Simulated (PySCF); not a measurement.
# Substituent effects on chemical shifts

Parent skeleton `[F:1][CH2:2][CH:3]1[CH:4]2[CH2:5][CH:6]12`; one hydrogen on atom 3 is replaced by X. Hydrogens on one atom are averaged.

- GFN2-xTB structure
- GIAO PBE0/pcSseg-1 shieldings
- program: PySCF
- no solvent, one computed conformer, fast rotation and ring inversion assumed for equivalent nuclei, non-relativistic Hamiltonian

Referencing at the same level of theory: $^{19}$F vs CFCl3; $^{13}$C, $^{1}$H vs TMS.

Parent (X = H): F1 -244.8, C2 87.0, C3 43.4, C4/C6 3.6, C5 27.6, H(C2) 4.51, H(C4)/H(C6) 1.83, H(C5) 0.76 ppm. Effects are Δδ = δ(X) − δ(H), positive for deshielding.

Known members:
| X | F1 | C2 | C3 | C4/C6 | C5 | H(C2) | H(C4)/H(C6) | H(C5) |
| --- | --- | --- | --- | --- | --- | --- | --- | --- |
| NHSiH3 | -4.1 | +3.5 | +20.9 | +10.1 | -1.8 | +0.04 | +0.21 | +0.75 |
| CH3 | -15.3 | -4.8 | +7.1 | +7.6 | +0.0 | +0.02 | -0.08 | +0.55 |
| allyl | -15.8 | -9.5 | +10.2 | +6.6 | -0.2 | +0.11 | +0.01 | +0.57 |

Four more derivatives gave (Δδ, ppm):
```json
{"compound": "1", "F1": "-27.0", "C2": "-2.6", "C3": "+10.0", "C4/C6": "+4.3", "C5": "-1.9", "H(C2)": "+0.55", "H(C4)/H(C6)": "+0.16", "H(C5)": "+0.52"}
{"compound": "2", "F1": "-20.1", "C2": "-9.2", "C3": "+12.0", "C4/C6": "+3.6", "C5": "-2.6", "H(C2)": "+0.25", "H(C4)/H(C6)": "+0.33", "H(C5)": "+0.56"}
{"compound": "3", "F1": "-18.2", "C2": "-2.5", "C3": "+10.7", "C4/C6": "+5.7", "C5": "-2.5", "H(C2)": "+0.23", "H(C4)/H(C6)": "+0.01", "H(C5)": "+0.43"}
{"compound": "4", "F1": "-15.4", "C2": "-2.7", "C3": "-1.5", "C4/C6": "+6.7", "C5": "-3.0", "H(C2)": "+0.38", "H(C4)/H(C6)": "+0.33", "H(C5)": "+0.56"}
```

Problem. Their substituents are C2H5, CH2F, CHF2, ethynyl. Which is which?

Solution. 1: X = CH2F (FCC1(CF)[C@@H]2C[C@@H]21); 2: X = CHF2 (FC[C@]1(C(F)F)[C@@H]2C[C@@H]21); 3: X = C2H5 (CC[C@]1(CF)[C@@H]2C[C@@H]21); 4: X = ethynyl (C#C[C@]1(CF)[C@@H]2C[C@@H]21).

Unscaled 19F shifts against computed CFCl3 carry errors that often reach 10 to 50 ppm.

Time and hardware: 8 timed runs behind this (PBE0/pcSseg-1 NMR shielding; inputs of 13 to 20 atoms) took 19 to 74 s of wall time each (median 41 s), on one thread of Arm Neoverse N1 or Arm Neoverse V2. The hosts were shared with other jobs.
